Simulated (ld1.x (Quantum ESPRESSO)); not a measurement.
**Pseudopotential generation for holmium (Ho): TM, PBE, scalar-relativistic.**

| Property | Result |
| --- | --- |
| Element | holmium (Ho) |
| Generator | ld1.x (Quantum ESPRESSO) 7.5 |
| Type | norm-conserving Troullier–Martins (Kleinman–Bylander form) |
| Functional | PBE |
| Relativity | scalar-relativistic |
| Frozen core | [Kr] 4d10 |
| Valence charge | 21 |
| Reference configuration | 4f11 5s2 5p6 5d0 6s1.75 6p0.25 |
| Partial waves | 5s (bound): rc 1.55 bohr; 5d (bound, empty): rc 2.80 bohr; 4f (bound): rc 1.20 bohr; 5p (bound): rc 2.15 bohr |
| Local potential | the p channel |
| Core correction | a·sin(br)/r model core inside 0.95 bohr |

Occupied shells without a wave of their own: 6p, 6s. They enter only through the test configuration that unscreens the potential, and ld1.x also counts them in the model core charge.

All-electron outer shells of the reference configuration (PBE, scalar-relativistic, ld1.x):

| shell | level (eV) | outermost node (bohr) | outermost maximum (bohr) |
| --- | --- | --- | --- |
| 4p | -303.37 | 0.27 | 0.51 |
| 4d | -159.53 | 0.25 | 0.53 |
| 5s | -50.77 | 0.61 | 1.14 |
| 5p | -26.26 | 0.66 | 1.29 |
| 6s | -4.01 | 1.54 | 3.39 |
| 4f | -3.53 | – | 0.53 |
| 6p | -1.33 | 1.89 | 4.75 |
| 5d | -1.32 | 0.75 | 2.08 |

**Question.** Is a potential produced?

**Answer.** No. ld1.x (Quantum ESPRESSO) 7.5 stopped with "run_pseudo: Errors in PS-KS equation": the pseudo-atom solver did not find the valence states with the expected number of nodes, which is the usual sign of a ghost state. Before that it printed "Warning: n=4, l=3 expected 0 nodes, found 1".

Time and hardware: the calculation behind this lasted 0.56 s of wall time on one thread (processor not recorded).
